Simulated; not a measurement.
Geometry optimisation, DFT PBEsol, scalar-relativistic, plane waves, PAW.

The input (input.yaml):

```yaml
crystal:
  lattice:
    - [7.398, 0.0, 0.0]
    - [-3.699, 6.406856, 0.0]
    - [0.0, 0.0, 12.0]
  atoms:
    - { symbol: C, position: [0.0, 0.0, 0.0833333] }
    - { symbol: C, position: [0.2222222, 0.1111111, 0.0833333] }
    - { symbol: C, position: [0.0, 0.3333333, 0.0833333] }
    - { symbol: C, position: [0.2222222, 0.4444444, 0.0833333] }
    - { symbol: C, position: [0.0, 0.6666667, 0.0833333] }
    - { symbol: C, position: [0.2222222, 0.7777778, 0.0833333] }
    - { symbol: C, position: [0.3333333, 0.0, 0.0833333] }
    - { symbol: C, position: [0.5555556, 0.1111111, 0.0833333] }
    - { symbol: C, position: [0.3333333, 0.3333333, 0.0833333] }
    - { symbol: C, position: [0.5555556, 0.4444444, 0.0833333] }
    - { symbol: C, position: [0.3333333, 0.6666667, 0.0833333] }
    - { symbol: C, position: [0.5555556, 0.7777778, 0.0833333] }
    - { symbol: C, position: [0.6666667, 0.0, 0.0833333] }
    - { symbol: C, position: [0.8888889, 0.1111111, 0.0833333] }
    - { symbol: C, position: [0.6666667, 0.3333333, 0.0833333] }
    - { symbol: C, position: [0.8888889, 0.4444444, 0.0833333] }
    - { symbol: C, position: [0.6666667, 0.6666667, 0.0833333] }
    - { symbol: C, position: [0.8888889, 0.7777778, 0.0833333] }
    - { symbol: Si, position: [0.9493339, 0.3898607, 0.3] }
    - { symbol: F, position: [0.7760423, 0.4336687, 0.25671] }
    - { symbol: F, position: [0.9055398, 0.1729426, 0.25671] }
    - { symbol: F, position: [1.1662358, 0.5630173, 0.25671] }
    - { symbol: F, position: [0.9493339, 0.3898607, 0.43] }
basis:
  ecutwfc: 420.0
kpoints:
  mp_grid: { grid: [2, 2, 1] }
hamiltonian:
  xc: pbesol
  pseudopotentials: { kind: paw, paw: { folder: soft_1 } }
scf:
  occupations: { method: gaussian, width: 0.02 }
  lower_state_search: "off"
relax:
  f_tol: 0.03
  max_steps: 60
  adjacent_minimum: "off"
```

Run as:

```bash
$ dft run input.yaml --threads 1 --pin off --max-ram 3072MiB --backend cpu --events-out ev --progress --plain --runs-dir out
```

Task: Where does it end, and by what steps?

Result: It converged. The force dipped under the threshold on the way, but the program's further checks kept it going. Limits of this set-up: coarse k mesh, slab without dipole correction, no dispersion correction for a molecule that may bind weakly, PAW files made for another functional. After 13 steps the energy has fallen by 2.552 eV; F20 moved furthest, 1.16 Å.

```csv
step,energy less start (eV),largest force component (eV/Å),accepted
0,0.0000,2.866,yes
1,-1.5333,1.148,yes
2,-2.1252,0.539,yes
3,-2.3943,0.315,yes
4,-2.4780,0.402,yes
5,-2.5193,0.470,yes
6,-2.5414,0.211,yes
7,-2.5482,0.086,yes
8,-2.5503,0.049,yes
9,-2.5272,0.523,no
10,-2.5511,0.011,yes
11,-2.5516,0.021,yes
12,-2.5517,0.014,yes
13,-2.5518,0.008,yes
```

```xyz
23
Lattice="7.3980 0.0000 0.0000 -3.6990 6.4069 0.0000 0.0000 0.0000 12.0000" Properties=species:S:1:pos:R:3
C 0.041 -0.049 0.691
C 1.287 0.670 0.691
C -1.192 2.101 0.692
C 0.041 2.813 0.691
C -2.412 4.229 0.692
C -1.192 4.934 0.690
C 2.507 -0.034 0.691
C 3.740 0.677 0.691
C 1.287 2.093 0.691
C 2.507 2.798 0.691
C 0.041 4.222 0.690
C 1.287 4.942 0.690
C 4.986 -0.042 0.690
C 6.206 0.662 0.690
C 3.739 2.086 0.691
C 4.986 2.806 0.693
C 2.507 4.237 0.691
C 3.739 4.949 0.691
Si 5.418 2.649 4.710
F 3.944 2.869 4.216
F 5.940 1.256 4.208
F 6.338 3.790 4.150
F 5.450 2.680 6.280
```

Whether the end is a true minimum wasn't checked by a vibrational analysis.

The run took 120 s on 1 thread of Arm Neoverse V2 (shared host), peak memory 0.69 GiB.
